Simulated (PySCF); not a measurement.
Intended: I3In, triplet, geometry from GFN2-xTB (such geometries of metal compounds can be far from the true shape) (a higher spin typed on purpose: for a closed-shell molecule this is an excited state) (all electrons, no relativity), B3LYP/3-21G run with PySCF.

PySCF was given this input:
```python
from pyscf import gto, scf, dft

mol = gto.M(
    atom='''
In
I  1 2.919262
I  1 2.919262 2 103.733708
I  1 2.919262 3 103.733708 2 108.138802
''',
    basis='3-21g',
    spin=2,
    verbose=5,
    charge=1,
)

mf = dft.UKS(mol)
mf.xc = 'b3lyp'
mf.kernel()
```

It wrote (shortened):

```
Traceback (most recent call last):
  File "input.py", line 3, in <module>
  File "site-packages/pyscf/gto/mole.py", line 119, in M
  File "site-packages/pyscf/gto/mole.py", line 2604, in build
  File "site-packages/pyscf/gto/mole.py", line 2392, in nelec
RuntimeError: Electron number 207 and spin 2 are not consistent
Note mol.spin = 2S = Nalpha - Nbeta, not 2S+1
```

Q: Diagnose this run.

A: The charge was typed as 1. The program stops before any SCF cycle: `RuntimeError: Electron number 207 and spin 2 are not consistent`. Mend: charge=0.
```diff
     spin=2,
-    charge=1,
 )
```
The mended run converges to -26387.37017 Eh.
